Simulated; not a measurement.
Neutral phosphorus, 15 electrons, occupied as [Ne] 3s2 3p3 (the NIST ground configuration). Calculated with a radial shooting solver on a logarithmic mesh with Libxc functionals: Dirac Kohn-Sham, LDA (Slater exchange, Perdew-Wang correlation), spin-unpolarised, spherical densities, finite nucleus; open shells are shared between the two j in proportion to 2j + 1; Fermi nuclear charge, rms radius 3.1889 fm.

Radial electron density D(r) = 4 pi r^2 rho(r):

r (bohr),D(r) (e/bohr)
0.007055,1.134
0.008018,1.421
0.009041,1.749
0.01027,2.174
0.01159,2.653
0.01317,3.264
0.01485,3.941
0.01687,4.784
0.01902,5.695
0.02162,6.798
0.02438,7.949
0.02771,9.287
0.03124,10.62
0.03551,12.07
0.04003,13.40
0.0455,14.72
0.05171,15.83
0.05831,16.59
0.06627,17.03
0.07472,17.01
0.08492,16.53
0.09575,15.69
0.1088,14.49
0.1227,13.24
0.1395,12.03
0.1572,11.22
0.1787,10.91
0.2015,11.21
0.229,12.13
0.2582,13.34
0.2935,14.68
0.3309,15.62
0.376,15.93
0.424,15.39
0.4819,13.89
0.5433,11.81
0.6175,9.225
0.7018,6.700
0.7913,4.733
0.8994,3.283
1.014,2.561
1.153,2.333
1.299,2.413
1.477,2.570
1.665,2.619
1.893,2.481
2.134,2.182
2.425,1.749
2.735,1.314
3.108,0.8918
3.504,0.5731
3.983,0.3278
4.49,0.1780
5.104,0.08392
5.754,0.03733
6.54,0.01387
7.374,0.004802
8.381,0.001321

D(r) has 3 maxima, at r = 0.0701, 0.370, 1.63 bohr, and minima at 0.179, 1.16 bohr, inside which lie 2.20, 10.37 electrons.

Run time: the calculation behind this took 0.06 s of wall time on one thread (processor not recorded).
